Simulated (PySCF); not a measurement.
Species: GeCl3(pyrrolidide), C4H8Cl3GeN.
SMILES: `C1CC[N](C1)[Ge]([Cl])([Cl])[Cl]`

The closed-shell ground state was solved at several levels (PySCF, density fitting, gas phase). Geometry: PBE0-D3(BJ)/def2-SVP, one conformer, isolated molecule. The calculation is non-relativistic and has no spin–orbit coupling, an omission that weighs most on germanium.

```json
{"level": "B3LYP/pcSseg-1 (pcSseg-2 on Ge)", "basis functions": "260", "total energy (Eh)": "-3669.8028", "HOMO (eV)": "-6.68", "LUMO (eV)": "-1.54", "gap (eV)": "5.14", "dipole (D)": "3.48"}
{"level": "PBE0/pcSseg-1 (pcSseg-2 on Ge)", "basis functions": "260", "total energy (Eh)": "-3668.7422", "HOMO (eV)": "-6.92", "LUMO (eV)": "-1.26", "gap (eV)": "5.66", "dipole (D)": "3.52"}
{"level": "B3LYP/def2-SVPD", "basis functions": "283", "total energy (Eh)": "-3669.0079", "HOMO (eV)": "-6.74", "LUMO (eV)": "-1.76", "gap (eV)": "4.98", "dipole (D)": "3.48"}
```

(1) Estimate the row for PBE/pcSseg-1 (pcSseg-2 on Ge), a basis of 260 functions; the other rows only guide the guess.

(2) Over all these levels, which gives the widest orbital gap and which the narrowest?

(3) In the pcSseg-1 (pcSseg-2 on Ge) basis, how does the gap go with the fixed share of exact exchange?

(4) How far do the dipole and the HOMO energy spread over the levels?

## Answers

(1) Total energy -3668.5637 Eh, HOMO -5.55 eV, LUMO -2.24 eV, gap 3.31 eV, dipole 3.48 D.

(2) PBE0/pcSseg-1 (pcSseg-2 on Ge) (global hybrid, 25 % exact exchange) has the widest, 5.66 eV, and PBE/pcSseg-1 (pcSseg-2 on Ge) (GGA) the narrowest, 3.31 eV. The two share the basis. From the narrowest to the widest the HOMO moves by -1.37 eV and the LUMO by +0.98 eV.

(3) PBE (0 %) 3.31 eV; B3LYP (20 %) 5.14 eV; PBE0 (25 %) 5.66 eV. Each rise in the share widens the gap here.

(4) The dipole runs from 3.48 to 3.52 D (mean 3.49 D) and the HOMO from -6.92 to -5.55 eV.

Wall times with 17 atoms in the input: B3LYP/pcSseg-1 Ge:pcSseg-2 NMR shielding, 81 s; PBE/pcSseg-1 Ge:pcSseg-2 NMR shielding, 96 s; PBE0/pcSseg-1 Ge:pcSseg-2 NMR shielding, 1.9 min; TDDFT B3LYP/def2-SVPD, 2.4 min. They ran on 2 threads of Intel Xeon Platinum 8259CL. This isn't a like-for-like benchmark. The hosts were shared with other jobs.
